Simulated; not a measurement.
Ru2(CO)6Se2 (Ru₂C₆Se₂O₆). The state is a singlet with charge 0. Geometry r2SCAN-D4/def2-SVP, basis def2-TZVP.

```csv
atom,x (Å),y (Å),z (Å)
Ru1,0.5922,-0.7008,-1.0847
C2,1.3428,-1.8427,-2.4215
O3,1.8055,-2.4922,-3.2497
C4,1.9968,0.5389,-0.9749
O5,2.8621,1.2934,-0.8857
C6,-0.4399,0.3866,-2.2136
O7,-1.0924,1.0456,-2.8962
Ru8,-0.6418,-0.0119,1.2674
C9,-1.8771,1.1937,0.5308
O10,-2.6400,1.9180,0.0624
C11,-1.4885,-0.2654,2.9624
O12,-2.0029,-0.3725,3.9851
C13,0.5596,1.3392,1.7705
O14,1.3143,2.1540,2.0748
Se15,0.8998,-2.0286,1.0663
Se16,-1.1906,-2.1551,0.0065
```

| run | HOMO (eV) | LUMO (eV) |
| --- | --- | --- |
| A | -6.68 | -3.36 |
| B | -5.98 | -3.61 |
| C | -6.17 | -3.75 |
| D | -8.08 | -1.74 |
| E | -7.03 | -2.85 |
| F | -6.36 | -3.70 |

In the def2 sets Ru takes a core potential; there is no spin–orbit coupling. Single mean-field runs in def2-TZVP are fitted with def2-universal-jkfit.

Task: The runs used BLYP, CAM-B3LYP, PBE, PBE0, r2SCAN, r2SCANh. Estimate which is which.

Result: A r2SCANh (10 % exact exchange); B BLYP (0 % exact exchange); C PBE (0 % exact exchange); D CAM-B3LYP (range-separated); E PBE0 (25 % exact exchange); F r2SCAN (0 % exact exchange). Exact exchange lowers occupied and raises empty levels; among semilocal functionals meta-GGAs tend to open the gap a little, and such runs are hard to tell apart. The gap grows from 2.37 eV (BLYP) to 6.34 eV (CAM-B3LYP). The restricted singlet is unstable towards broken spin symmetry in Hartree–Fock (as tested in another run); at r2SCANh-D4/def2-TZVP, BLYP-D4/def2-TZVP, PBE-D4/def2-TZVP, CAM-B3LYP-D4/def2-TZVP and others this wasn't settled.

Run times: 6 timed runs behind this (inputs of 16 atoms) took 6.5 to 12 s of wall time each (median 10 s), on one NVIDIA H100 GPU, with 2 threads of AMD EPYC 7R13. Among them: r2SCAN-D4/def2-TZVP single point, 6.5 s; PBE-D4/def2-TZVP single point, 7.5 s; BLYP-D4/def2-TZVP single point, 9 s; r2SCANh-D4/def2-TZVP single point, 11 s; CAM-B3LYP-D4/def2-TZVP single point, 12 s. Each time covers all that its run computed. The hosts and some GPUs were shared, so the times are rough. The program was a development build.
